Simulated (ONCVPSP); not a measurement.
Which change was made? (Ac, ONCV)

ONCVPSP 4.0.1 input, shortened (lines: element, Z, core and valence counts, functional; n l f; lmax; l rc ep ncon nbas qcut; lloc lpopt rc5 dvloc0; l nproj debl; icmod fcfact rcfact), LDA (Perdew-Zunger), fully relativistic:

```
  Ac 89.00   13    4        3      upf
    1    0    2.00
    2    0    2.00
    2    1    6.00
    3    0    2.00
    3    1    6.00
    3    2   10.00
    4    0    2.00
    4    1    6.00
    4    2   10.00
    4    3   14.00
    5    0    2.00
    5    1    6.00
    5    2   10.00
    6    0    2.00
    6    1    6.00
    6    2    2.00
    7    0    1.00
    3
    0    2.75    0.00    5    9    4.30
    1    2.35    0.00    4    7    5.70
    2    4.00    0.00    4    9    3.70
    3    4.10    0.15    3    6    2.40
    4    1    1.75    0.00
    0    2    2.00
    1    1    2.60
    2    1    0.70
    3    2    2.20
    1    0.55    0.00
```

Open shells are filled in proportion to 2j + 1.

Cutoffs, loose and tight: the cutoffs (Ha) at which the residual kinetic energy of the hardest occupied pseudo-wave falls to 1 and 0.1 mHa per electron. They do not see the model core or the augmentation charge, which bear on the density cutoff. Test errors are all-electron minus pseudo excitation energies from the reference, over the configurations 6s2 6p6 6d1 7s2; 6s2 6p6 6d1 7s1; 6s2 6p6 6d1 7s0; 6s2 6p6 6d1 7s0 7p1; variants that change the core or the reference have their own tests.

The base gives: outcome: generated; cutoff, loose: 11 Ha; cutoff, tight: 13 Ha; bound ghosts: f7/2; GHOST(+) flags above zero: s, f5/2; largest test error (meV): +72.

Q: After one change the result is: outcome: generated, projector energies reset by the program; cutoff, loose: 11 Ha; cutoff, tight: 13 Ha; bound ghosts: none; GHOST(+) flags above zero: s, f7/2, f5/2; largest test error (meV): -1.4. Which change was it?
A. core [Xe] 4f14, valence charge 21; reference 5d10 6s2 6p6 6d1 7s2; waves now 6s+7s: rc 2.30 bohr, ncon 3, nbas 8, qcut 4.7 1/bohr, 2 projectors; 6p: rc 3.25 bohr, ncon 3, nbas 7, qcut 4.3 1/bohr, 2 projectors, debl 0.4 Ha; 5d+6d: rc 1.35 bohr, ncon 3, nbas 7, qcut 9.6 1/bohr, 2 projectors; f scattering state at 0.37 Ha: rc 3.20 bohr, ncon 5, nbas 9, qcut 3.9 1/bohr, 2 projectors, debl 2 Ha; local potential polynomial inside 1.15 bohr (lpopt 5, dvloc0 -1 Ha)
B. local potential polynomial inside 1.50 bohr (lpopt 5, dvloc0 3 Ha)
C. scalar-relativistic
D. reference 6s2 6p6 6d1; wave 6s+7s: rc 2.75 bohr, ncon 5, nbas 9, qcut 4.3 1/bohr, 2 projectors becomes 6s: rc 2.75 bohr, ncon 5, nbas 9, qcut 4.3 1/bohr, 2 projectors, debl 2 Ha

A: D. The others give: scalar-relativistic → outcome: generated; cutoff, loose: 11 Ha; cutoff, tight: 13 Ha; bound ghosts: f; GHOST(+) flags above zero: s; largest test error (meV): +67 | core [Xe] 4f14, valence charge 21; reference 5d10 6s2 6p6 6d1 7s2; waves now 6s+7s: rc 2.30 bohr, ncon 3, nbas 8, qcut 4.7 1/bohr, 2 projectors; 6p: rc 3.25 bohr, ncon 3, nbas 7, qcut 4.3 1/bohr, 2 projectors, debl 0.4 Ha; 5d+6d: rc 1.35 bohr, ncon 3, nbas 7, qcut 9.6 1/bohr, 2 projectors; f scattering state at 0.37 Ha: rc 3.20 bohr, ncon 5, nbas 9, qcut 3.9 1/bohr, 2 projectors, debl 2 Ha; local potential polynomial inside 1.15 bohr (lpopt 5, dvloc0 -1 Ha) → outcome: failed: ERROR pspot: first pseudo wave function has node, program will stop | local potential polynomial inside 1.50 bohr (lpopt 5, dvloc0 3 Ha) → outcome: generated; cutoff, loose: 11 Ha; cutoff, tight: 13 Ha; bound ghosts: f7/2; GHOST(+) flags above zero: s, p3/2, f5/2; largest test error (meV): +126.

Cost: 5 timed runs behind this (1 unconverged or failed) lasted 3.6 to 11 s of wall time each (median 9.3 s), on one thread (processor not recorded).
